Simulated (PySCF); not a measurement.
H2F4Si2 (SMILES F[SiH2][Si](F)(F)F), singlet, geometry from GFN2-xTB; TPSS/6-31G (PySCF).

This input is right and runs as meant.

PySCF was given this input:
```python
from pyscf import gto, scf, dft

mol = gto.M(
    atom='''
Si    1.58240308   -0.28024863   -0.17937423
F     2.25227698    1.01849635    0.48862759
Si   -0.67843736   -0.08936060   -0.03300664
F    -1.34239612    0.00997325    1.40838961
F    -1.38801358    1.10310378   -0.80963682
F    -1.39318199   -1.37079456   -0.64994812
H     2.11515552   -1.39924832    0.59067417
H     2.07115669   -0.27323171   -1.55423213
''',
    basis='6-31g',
    verbose=4,
)

mf = dft.RKS(mol)
mf.xc = 'tpss'
mf.kernel()
```

It converges to -979.60132 Eh.

Edit:
```diff
 mf = dft.RKS(mol)
-mf.xc = 'tpss'
+mf.xc = 'tpss,'
 mf.kernel()
```

What does the program do after this edit?

A comma was put behind the name, which keeps the exchange part alone. The run ends without an error, but with the wrong result: -977.21743 Eh against -979.60132 Eh for the correct input (2.38 Eh). Signs: functional in use tpss, in place of tpss.

Edit:
```diff
 mf = dft.RKS(mol)
-mf.xc = 'tpss'
+mf.xc = 'tpss,lyp'
 mf.kernel()
```

What does the program do after this edit?

The correlation part of another functional was typed. The run ends without an error, but with the wrong result: -979.78393 Eh against -979.60132 Eh for the correct input (-114.6 kcal/mol). Signs: functional in use tpss,lyp in place of tpss.
